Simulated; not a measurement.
Reactions of CH₄F₂OSeTi (`C[Se][Ti]([OH])([F])[F]`).

Program: an electronic-structure code. Geometries: PBE0-D4/def2-TZVP. ΔE: electronic, gas phase. CCSD(T)/CBS adds triple-zeta CCSD(T) − MP2 to the extrapolated MP2 energy (def2 sets, frozen cores). This one scheme is used for every species. Functionals use def2-TZVPP. For Br, Se, Ti outer-core shells are correlated without core-valence functions, which leaves a few kJ/mol of doubt a bond. Scalar relativity is left out up to krypton. Each species was taken in one conformer, which may not be the lowest.

```
                                                                       reaction  PBE-D4 (kJ/mol)  ωB97M-V (kJ/mol)  CCSD(T)/CBS(def2) (kJ/mol)
       `C[Se][Ti]([OH])([F])[F]` + `OBF` → `[OH][Ti]([OH])([F])[F]` + `C[Se]BF`               53                52                          57
`C[Se][Ti]([OH])([F])[F]` + `NB(F)F` → `C[Se]B(F)F` + `[NH2][Ti]([OH])([F])[F]`               89                85                          88
               `C[Se][Ti]([OH])([F])[F]` + H₂ → `[OH][Ti]([F])([F])[SeH]` + CH₄              -69               -77                         -71
          `C[Se][Ti]([OH])([F])[F]` + HBr → `[OH][Ti]([F])([F])[Br]` + `C[SeH]`              -44               -52                         -45
         `C[Se][Ti]([OH])([F])[F]` + NH₃ → `[NH2][Ti]([OH])([F])[F]` + `C[SeH]`               40                27                          35
```

Largest T1 diagnostic: 0.024, for `[NH2][Ti]([OH])([F])[F]`.

Wall times of runs on species here (2 to 10 atoms): PBE0-D4/def2-TZVPP single point (14 runs), 0.05 to 6 s each on 2 to 4 threads, plus one NVIDIA H100 GPU for one of the runs; PBE0-D4/def2-TZVP vibrational analysis (12 runs), 0.15 s to 1.8 min each on 2 to 4 threads, plus one NVIDIA H100 GPU for one of the runs. They ran on various AMD EPYC, Arm Neoverse and Intel Xeon processors (where recorded). Some hosts and some GPUs were shared, and the program was a development build.
